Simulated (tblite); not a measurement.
C5H8F2OSi.
SMILES with atom numbers: `[O:1]=[C:2]([F:3])[C@:4]1([F:5])[CH2:6][C@H:7]([SiH3:8])[CH2:9]1` (hydrogens: H10, H11 on C6; H12 on C7; H13, H14, H15 on Si8; H16, H17 on C9)

Computed with GFN2-xTB (tblite), gas phase: L-BFGS steps from a force-field or distance-geometry start until the largest atomic force falls under 0.01 eV/Å.

Step 98: E = -817.0966 eV
```
atom  x, y, z in Å  |  force x, y, z in eV/Å
O1     -3.2672    1.0453   -0.1584    0.029  -0.007   0.004
C2     -2.1082    0.8629   -0.0785   -0.031   0.048   0.033
F3     -1.2491    1.9274   -0.1795   -0.003  -0.028  -0.003
C4     -1.3299   -0.4015    0.1094   -0.010   0.014  -0.024
F5     -2.2365   -1.4227    0.2863   -0.007  -0.018  -0.008
C6     -0.2119   -0.3923    1.1684   -0.022   0.020  -0.006
C7      0.8371   -0.6626    0.0709    0.027   0.020   0.035
Si8     2.1758    0.6760   -0.1609   -0.002   0.018  -0.024
C9     -0.2849   -0.6968   -0.9852    0.038   0.001  -0.004
H10    -0.3479   -1.1944    1.8919    0.018   0.012  -0.013
H11    -0.1095    0.5538    1.6963   -0.004  -0.009   0.000
H12     1.3044   -1.6395    0.1947   -0.005  -0.027  -0.005
H13     3.0470    0.6287    1.0139   -0.012   0.000  -0.005
H14     1.5421    1.9849   -0.2914   -0.006  -0.021   0.013
H15     2.9141    0.3407   -1.3792    0.002  -0.008   0.007
H16    -0.4577   -1.6650   -1.4503    0.001   0.000   0.000
H17    -0.2247    0.0673   -1.7580   -0.014  -0.013  -0.002
```

Step 99: E = -817.0969 eV
```
atom  x, y, z in Å  |  force x, y, z in eV/Å
O1     -3.2703    1.0481   -0.1327    0.077  -0.007   0.009
C2     -2.1100    0.8628   -0.0749   -0.049   0.051   0.010
F3     -1.2487    1.9239   -0.1991   -0.026  -0.034   0.003
C4     -1.3306   -0.4021    0.1060   -0.005   0.017  -0.016
F5     -2.2359   -1.4240    0.2841   -0.011  -0.023  -0.008
C6     -0.2129   -0.3911    1.1655   -0.008   0.017   0.004
C7      0.8369   -0.6628    0.0695    0.024   0.019   0.022
Si8     2.1764    0.6759   -0.1592   -0.004   0.013  -0.019
C9     -0.2843   -0.6975   -0.9873    0.026   0.001  -0.004
H10    -0.3484   -1.1912    1.8909    0.014   0.005  -0.011
H11    -0.1091    0.5555    1.6919   -0.011   0.001   0.002
H12     1.3020   -1.6409    0.1936    0.003  -0.019  -0.002
H13     3.0415    0.6267    1.0198   -0.006   0.000  -0.001
H14     1.5460    1.9860   -0.2908   -0.013  -0.019   0.014
H15     2.9205    0.3443   -1.3745    0.003  -0.016   0.002
H16    -0.4554   -1.6668   -1.4512   -0.005   0.001  -0.001
H17    -0.2248    0.0652   -1.7614   -0.010  -0.008  -0.002
```

Step 100: E = -817.0971 eV
```
atom  x, y, z in Å  |  force x, y, z in eV/Å
O1     -3.2707    1.0496   -0.1245   -0.047   0.004   0.012
C2     -2.1114    0.8637   -0.0721    0.042  -0.011  -0.011
F3     -1.2508    1.9224   -0.2008    0.014   0.013   0.001
C4     -1.3310   -0.4017    0.1037    0.006   0.006   0.000
F5     -2.2346   -1.4252    0.2831   -0.009  -0.012  -0.009
C6     -0.2127   -0.3887    1.1628    0.005   0.005   0.012
C7      0.8375   -0.6634    0.0681    0.015   0.009   0.002
Si8     2.1768    0.6755   -0.1592   -0.002   0.004  -0.008
C9     -0.2836   -0.6985   -0.9889    0.001  -0.002  -0.003
H10    -0.3464   -1.1864    1.8907    0.004  -0.007  -0.006
H11    -0.1072    0.5582    1.6875   -0.017   0.015   0.002
H12     1.2988   -1.6435    0.1928    0.010   0.002   0.000
H13     3.0367    0.6240    1.0232    0.001   0.002   0.001
H14     1.5459    1.9854   -0.2883   -0.016  -0.015   0.009
H15     2.9261    0.3480   -1.3721    0.001  -0.018  -0.001
H16    -0.4547   -1.6691   -1.4502   -0.006   0.006   0.000
H17    -0.2259    0.0618   -1.7653   -0.001  -0.001   0.001
```

Step 101: E = -817.0973 eV
```
atom  x, y, z in Å  |  force x, y, z in eV/Å
O1     -3.2723    1.0504   -0.1108    0.055   0.003   0.014
C2     -2.1118    0.8635   -0.0718   -0.022   0.007  -0.015
F3     -1.2496    1.9200   -0.2176   -0.022  -0.005   0.008
C4     -1.3307   -0.4015    0.1029    0.004   0.003   0.003
F5     -2.2332   -1.4261    0.2826   -0.006  -0.005  -0.011
C6     -0.2127   -0.3883    1.1625    0.005  -0.004   0.010
C7      0.8381   -0.6634    0.0684    0.001   0.007  -0.004
Si8     2.1770    0.6754   -0.1585    0.002   0.001  -0.003
C9     -0.2828   -0.6975   -0.9892   -0.006  -0.004   0.002
H10    -0.3470   -1.1873    1.8888    0.002  -0.007   0.000
H11    -0.1079    0.5577    1.6891   -0.014   0.015  -0.003
H12     1.2985   -1.6443    0.1927    0.009   0.009   0.002
H13     3.0351    0.6254    1.0255    0.002   0.001  -0.001
H14     1.5455    1.9848   -0.2876   -0.017  -0.010   0.006
H15     2.9270    0.3461   -1.3704    0.003  -0.016  -0.003
H16    -0.4552   -1.6670   -1.4522    0.001   0.002   0.000
H17    -0.2252    0.0641   -1.7641    0.003   0.003  -0.005
```

**Question.** Estimate the geometry and energy of step 102. (The exact step hangs on the optimiser's Hessian estimate; all steps are aligned on step 101, rigid shifts and turns removed.)

**Answer.** E = -817.0973 eV, largest force 0.031 eV/Å
```
atom  x, y, z in Å  |  force x, y, z in eV/Å
O1     -3.2715    1.0502   -0.1151    0.028   0.003   0.012
C2     -2.1113    0.8637   -0.0728   -0.009   0.002  -0.007
F3     -1.2498    1.9206   -0.2156   -0.011  -0.001   0.006
C4     -1.3303   -0.4012    0.1037    0.002  -0.001   0.001
F5     -2.2331   -1.4260    0.2830   -0.004   0.000  -0.011
C6     -0.2123   -0.3886    1.1633    0.000  -0.001   0.005
C7      0.8384   -0.6633    0.0688   -0.001   0.003   0.000
Si8     2.1769    0.6755   -0.1589    0.003   0.001  -0.003
C9     -0.2828   -0.6971   -0.9887   -0.002  -0.001   0.002
H10    -0.3468   -1.1885    1.8886    0.003  -0.005   0.002
H11    -0.1081    0.5572    1.6907   -0.011   0.010  -0.006
H12     1.2992   -1.6441    0.1929    0.006   0.010   0.001
H13     3.0361    0.6262    1.0245    0.001   0.001  -0.003
H14     1.5438    1.9840   -0.2874   -0.014  -0.008   0.005
H15     2.9254    0.3447   -1.3714    0.003  -0.013  -0.001
H16    -0.4559   -1.6663   -1.4520    0.003  -0.001  -0.001
H17    -0.2252    0.0649   -1.7633    0.003   0.001  -0.004
```

The energy changes by -0.0001 eV. The first-order estimate −F·Δx gives -0.0001 eV and the mean of the old and new forces, exact on a quadratic surface, -0.0001 eV. The step makes an angle of 81° with the force vector and moves no atom by more than 0.004 Å.
